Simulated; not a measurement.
Reaction (cleavage of the Si–Al bond): `[CH3][Al]([SiH3])[Cl]` + `C#C[SeH]` → `C#C[Se][SiH3]` + `[CH3][AlH][Cl]`

Computed with an electronic-structure code on PBE0-D4/def2-TZVP structures; ΔE is electronic, products minus reactants. CBS: MP2 limit from def2 TZ/QZ plus the TZ coupled-cluster correction, frozen cores. Functionals use def2-TZVPP. B3LYP here is the variant with VWN-RPA as its local correlation; programs differ in this. For Se outer-core shells are correlated without core-valence functions, which leaves a few kJ/mol of doubt a bond. Scalar relativity is left out up to krypton. One conformer a species, not always the lowest.

```
 level  ΔE (kJ/mol)
B97M-V        -56.9
 B3LYP        -51.3
```

Problem. What does CCSD(T)/CBS give? (Estimate.)

Solution. Computed: -57.3 kJ/mol. The listed levels differ from it by 0.4, 6.0 kJ/mol.

Largest T1 diagnostic among the species: 0.011.

The D4 term adds −3.0 kJ/mol with B3LYP and −1.3 kJ/mol with PBE0; it sums over pairs of atoms, weighted by their polarisabilities, and B3LYP, whose exchange is more repulsive, gets the larger term. Leaving LDA and LC-ωPBE aside and taking each functional with its dispersion term where it has one, the values, not all of them listed here, spread over 15.7 kJ/mol, from ωB97M-V to PBE-D4.

CCSD(T)/CBS has its own doubt, a few kJ/mol and more with outer-core shells, so smaller differences from it don't rank the levels.

Wall-clock times of runs on species here (5 to 10 atoms): PBE-D4/def2-TZVPP single point (4 runs), 1.5 to 2.8 s each; LC-wPBE/def2-TZVPP single point (2 runs), 1.5 to 3 s each; PBE0-D4/def2-TZVP relaxation (4 runs), 8 to 23 s each; PBE0-D4/def2-TZVP vibrational analysis (4 runs), 39 s to 2.3 min each. They ran on 2 threads of AMD EPYC 7B13 or Arm Neoverse V2 (where recorded). Some hosts were shared, so the times are rough. The program was a development build.
